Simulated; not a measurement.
# Worked example: the step energy

An elementary step of CH5AlF2O, singlet (CH₃AlF₂ ([CH3][Al]([F])[F]) + H₂O → AlHOF₂ ([OH][Al]([F])[F]) + CH₄; Al–C, H–O broken or loosened, Al–O, C–H formed or tightened). “Start” and “end” are the PBE0-D4/def2-TZVP structures reached by relaxing down either side of its saddle point, with the molecules still in contact.

Basis: def2-TZVPP and def2-QZVPP; cores frozen in the correlated methods.

Energies in eV:

| quantity | end | start |
| --- | --- | --- |
| Hartree–Fock, triple zeta (X = 3) | -15151.63406 | -15151.15670 |
| Hartree–Fock, quadruple zeta (X = 4) | -15152.28380 | -15151.79214 |
| MP2 correlation, X = 3 | -27.77256 | -27.76480 |
| MP2 correlation, X = 4 | -30.16952 | -30.17287 |
| CCSD(T) correlation, X = 3 | -29.18765 | -29.21228 |

(1) Work out the step energy at the basis limit: extrapolate Hartree–Fock as E(X) = E∞ + A exp(−7.88 √X) and the MP2 correlation as E(X) = E∞ + B X^−2.97 (the exponents that Neese and Valeev fitted for def2-TZVPP and QZVPP), then add CCSD(T) − MP2 in triple zeta.

T1 diagnostic: at most 0.012.

Answers

(1) Each step is linear, so take the differences first (end − start): Hartree–Fock -0.47736 (X = 3) and -0.49166 (X = 4); MP2 correlation -0.00776 and 0.00335; CCSD(T) correlation 0.02463.
Two points give E∞ = E(4) + w [E(4) − E(3)], with w = 1/(exp(7.88 (2 − √3)) − 1) = 0.1377 for Hartree–Fock and w = 1/((4/3)^2.97 − 1) = 0.7407 for the correlation.
Hartree–Fock: -0.49166 + 0.1377 × (-0.01430) = -0.4936 eV.
MP2 correlation: 0.00335 + 0.7407 × 0.01111 = 0.0116 eV.
CCSD(T) − MP2: 0.02463 − (-0.00776) = 0.0324 eV.
Sum: -0.4936 + 0.0116 + 0.0324 = -0.4496 eV, or -10.37 kcal/mol. Plain CCSD(T) in triple zeta gives -0.4527 eV, so the larger basis shifts the result by 0.0031 eV.

The step is the kind of ligand exchange by which a precursor binds to a hydroxyl group, or is hydrolysed, in atomic layer deposition of oxides.

Labels in which every atom is bracketed show which atoms are joined, not bond orders.

For scale, one of the runs: CCSD(T)/def2-TZVPP, 236 basis functions, launched by `dft run in.yaml --threads 4 --pin off --events-out ev --progress --plain --max-ram 9574MiB`. The run took 3.1 min on 4 CPU threads of an Intel Xeon (shared host), with 4.6 GiB of host memory at its peak.
